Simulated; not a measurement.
Two isomers of C2H4F2Si: A = `C=C[SiH](F)F`, B = `F[C@H]1[SiH2][C@@H]1F`.

Program: an electronic-structure code. Geometries: PBE0-D4/def2-TZVP. ΔE: electronic, gas phase. CCSD(T)/CBS adds triple-zeta CCSD(T) − MP2 to the extrapolated MP2 energy (def2 sets, frozen cores). Functionals use def2-TZVPP. One conformer a species, not always the lowest.

Task: Which is lower in electronic energy at CCSD(T)/CBS, and by how much? (Best estimate.)

Result: The calculation gave: A, by 129.6 kcal/mol.

Task: Give E(B) − E(A) in kcal/mol with PBE-D4, CCSD(T)/def2-TZVPP, CCSD(T)/def2-SVP, HF/def2-TZVPP, ωB97M-V, B2PLYP, PBE0-D4. (Best estimate.)

Result: The calculation gave: PBE-D4 113.3, CCSD(T)/def2-TZVPP 128.3, CCSD(T)/def2-SVP 118.2, HF/def2-TZVPP 137.3, ωB97M-V 123.7, B2PLYP 128.0, PBE0-D4 117.7. None reverses the order clearly.

Task: Does the order hold for the free energy at 298.15 K (harmonic terms from PBE0-D4)? (Estimate.)

Result: Computed: Yes: G(B) − G(A) = +128.7 kcal/mol, for one conformer each.

Largest T1 diagnostic: 0.013.

From r2SCAN to r2SCAN0 (25 % exact exchange), in def2-TZVPP and without D4, E(B) − E(A) moves by +2.0 kcal/mol. Leaving LDA and LC-ωPBE aside and taking each functional with its dispersion term where it has one, the values, not all of them listed here, spread over 16.7 kcal/mol, from PBE-D4 to BHLYP-D4. LDA lies −4.7 kcal/mol from PBE without D4.

Wall times of runs on species here (9 atoms): LC-wPBE/def2-TZVPP single point, 3.6 s; BHLYP-D4/def2-TZVPP single point (2 runs), 4.4 to 4.9 s each; wB97M-V/def2-TZVPP single point (2 runs), 17 to 19 s each; CCSD(T)/def2-TZVPP single point (2 runs), 3.4 to 3.7 min each. They ran on 2 threads of Arm Neoverse V1 (where recorded). Some hosts were shared, and the program was a development build.
